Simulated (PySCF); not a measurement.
Species: C₈H₈O (charge +1 and doublet state).
Z-matrix (Å and degrees, GFN2-xTB geometry), rows numbered from 1:
```
C 
C   1  1.3742
C   2  1.4044  1  117.16
O   3  1.3087  2  126.09  1  -179.89
C   4  1.4157  3  110.72  2   179.72
C   5  1.5330  4  107.22  3     0.19
C   3  1.4350  2  121.50  1    -0.03
C   7  1.3758  3  120.09  2     0.08
C   8  1.3920  7  118.12  3    -0.02
H   1  1.0791  2  119.65  3   179.92
H   2  1.0781  1  122.59  3   179.92
H   5  1.0971  4  107.65  3   122.85
H   5  1.0972  4  107.65  3  -122.32
H   6  1.0945  5  112.45  4  -120.40
H   6  1.0946  5  112.50  4   120.16
H   8  1.0786  7  121.15  3  -179.93
H   9  1.0796  1  118.98  2  -179.95
```

Identity: `[CH]1C=C2OCCC2=C[CH+]1` [radical] (charge +1).

Level of theory: UKS B3LYP, pcH-1 on C H O, non-relativistic, mean-field spin-orbit, GIAO (PySCF). Geometry: GFN2-xTB; no solvent, vibrations or thermal averaging. The geometry wasn't refined by DFT: couplings that depend on bond lengths, twists or pyramidal angles can differ widely from those at the functional's own minimum, by a factor of two or more for some ions and for spin on atoms past the first row. Stability of the SCF solution: not tested.

Largest spin populations (Mulliken): C9 (+0.35), C7 (+0.25), O4 (+0.24) and C3 (+0.17). Four atoms exceed +0.15. The positive populations add up to 1.18 and the negative ones to -0.18, together 2S = 1.

Test a(H) = Q·ρ(C) for the protons on planar carbons with a spin population beyond ±0.08.

| H | C | ρ(C) | a(H) (G) | a/ρ (G) |
| --- | --- | --- | --- | --- |
| H16 | C8 | -0.127 | +1.92 | -15.1 |
| H17 | C9 | +0.354 | -8.25 | -23.3 |

A least-squares line through the origin gives Q = -22.4 G with Mulliken populations. In McConnell's picture π spin on carbon polarises the C–H bond and leaves opposite spin at the proton, which makes Q negative, as found here. Where ρ is negative the coupling is positive.

Couplings in gauss use g_iso = 2.0036.

Hardware: Arm Neoverse V1, one thread, no GPU (shared host). Cost: 95 s of wall time (grids of density and orbitals included), 1.1 GiB resident at most.

The SMILES draws the unpaired electron on C1; the largest computed Mulliken spin population is on C9 (0.35 against 0.00).
